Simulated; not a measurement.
All-electron atom: Ac II in [Rn] 7s1 7p1 (not the ground configuration). All-electron calculation, Dirac Kohn-Sham, PBE, spin-unpolarised, spherical densities, point nucleus; open shells fill j = l - 1/2 first. Program: a radial shooting solver on a logarithmic mesh with Libxc functionals.

Radial electron density D(r) = 4 pi r^2 rho(r):

r (bohr),D(r) (e/bohr)
0.001087,21.80
0.001276,26.87
0.001497,32.93
0.001771,40.46
0.002078,48.83
0.002439,58.37
0.002885,69.56
0.003385,81.12
0.004005,93.77
0.0047,105.7
0.005515,116.8
0.006524,126.4
0.007656,132.8
0.008984,135.6
0.01063,134.6
0.01247,130.4
0.01475,124.5
0.01731,120.1
0.02032,119.8
0.02403,126.4
0.0282,139.1
0.03336,155.4
0.03915,167.7
0.04595,170.5
0.05435,161.6
0.06378,147.1
0.07485,137.5
0.08854,141.5
0.1039,155.5
0.1229,164.5
0.1442,153.6
0.1693,126.5
0.2002,102.5
0.235,100.4
0.2757,112.1
0.3262,114.9
0.3828,96.60
0.4528,66.92
0.5314,46.20
0.6236,37.61
0.7377,33.65
0.8657,27.75
1.024,19.68
1.202,13.56
1.41,9.999
1.668,7.626
1.958,5.480
2.297,3.433
2.718,1.893
3.189,1.138
3.772,0.8041
4.427,0.6054
5.195,0.3951
6.146,0.1967
7.212,0.07792
8.463,0.02312
10.01,0.004471
11.75,0.0006257

D(r) has 4 maxima, at r = 0.00935, 0.0441, 0.123, 0.308 bohr, and minima at 0.0189, 0.0779, 0.220 bohr, inside which lie 2.05, 10.93, 30.19 electrons.

The run behind this took 0.23 s (wall time) on one thread (processor not recorded).
